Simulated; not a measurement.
Here is a job for the program.
Input:
```yaml
crystal:
  periodic: [false, false, false]
  atoms:
    - {symbol: C, position_ang: [1.12145800, -0.48206800, 0.00000000]}
    - {symbol: C, position_ang: [-0.04672300, 0.47777600, 0.00000000]}
    - {symbol: O, position_ang: [-1.23680600, -0.30935500, 0.00000000]}
    - {symbol: H, position_ang: [-1.99334600, 0.29984000, 0.00000000]}
    - {symbol: H, position_ang: [-0.00416600, 1.12582200, 0.88693300]}
    - {symbol: H, position_ang: [-0.00416600, 1.12582200, -0.88693300]}
    - {symbol: H, position_ang: [1.08187600, -1.11892000, 0.88588100]}
    - {symbol: H, position_ang: [1.08187600, -1.11892000, -0.88588100]}
basis:
  gaussian:
    orbitals: aug-cc-pVTZ
hamiltonian:
  xc: r2scan
total_charge: -1
```

Q: Give the total energy at the level the program with R2SCAN/aug-cc-pVTZ.

A: -154.3465 Eh

Q: What number of basis functions does R2SCAN/aug-cc-pVTZ give?

A: 253

A gas-phase anion may not be bound at this level; its values then depend on the basis.
